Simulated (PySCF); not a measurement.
Mo(PH3)(CO)5 (SMILES [O+]#[C-]->[Mo](<-[PH3])(<-[C-]#[O+])(<-[C-]#[O+])(<-[C-]#[O+])<-[C-]#[O+]): shieldings with and without spin–orbit coupling

Cartesian coordinates in Å; atom numbers follow the order of the lines, from 1:
```xyz
15

Mo    0.003   -0.001   -0.460
P    -0.011   -0.003    2.034
H     1.147   -0.409    2.752
H    -0.946   -0.816    2.730
H    -0.253    1.201    2.749
C     0.010   -0.009   -2.464
O     0.013   -0.015   -3.610
C     2.047   -0.008   -0.454
O     3.191   -0.013   -0.455
C    -2.040    0.001   -0.463
O    -3.184    0.001   -0.471
C     0.007    2.042   -0.466
O     0.009    3.186   -0.470
C    -0.008   -2.045   -0.451
O    -0.019   -3.189   -0.457
```

[PySCF 2.14.0: GIAO shieldings; PBE0/pcSseg-1 (x2c-TZVPall-2c with s functions decontracted on Mo, pcSseg-1 with s functions decontracted on P), isolated molecule, Gaussian nuclear model, structure from PBE0-D3(BJ)/def2-SVP]

Equivalent atoms are averaged.

Isotropic shieldings, scalar-relativistic X2C:
```
         atoms  σ (ppm)
           Mo1     1312
            P2    489.7
            O7    -91.7
O9/O11/O13/O15    -89.3
            C6    -37.8
C8/C10/C12/C14    -34.9
      H3/H4/H5    27.60
```

Problem. Give the shieldings of the two-component calculation and the changes.

Solution. 
```csv
atoms,place against the nearest atom past Zn,spin change,"σ, full (ppm)"
Mo1,itself,+450,1761
P2,bonded,+34.3,524.0
O7,2 bonds away,+0.7,-91.0
O9/O11/O13/O15,2 bonds away,+0.8,-88.5
C6,bonded,+5.5,-32.3
C8/C10/C12/C14,bonded,+4.8,-30.1
H3/H4/H5,2 bonds away,+0.18,27.78
```

Spin change: spin–orbit X2C less spin-free X2C; at a heavy nucleus it also holds the spin-dependent field terms, which shield all compounds of the element alike (a few ppm at F already). Among H and C the largest spin change is at C6 (bonded): shielded by 5.5 ppm, so its chemical shift falls against a spin-free estimate.

Problem. How much does spin–orbit coupling lower the total energy, and what happens to the HOMO–LUMO gap?

Solution. With screened-nuclear spin–orbit coupling the energy falls by 7.2 eV, nearly all of it in the cores of the heavy atoms; the gap goes from 5.06 to 5.02 eV.

Cost: of two timed runs behind this (inputs of 15 atoms), the shorter took 3.7 min of wall time and the longer 14 min, on one thread of Arm Neoverse V1. The hosts were shared with other jobs.
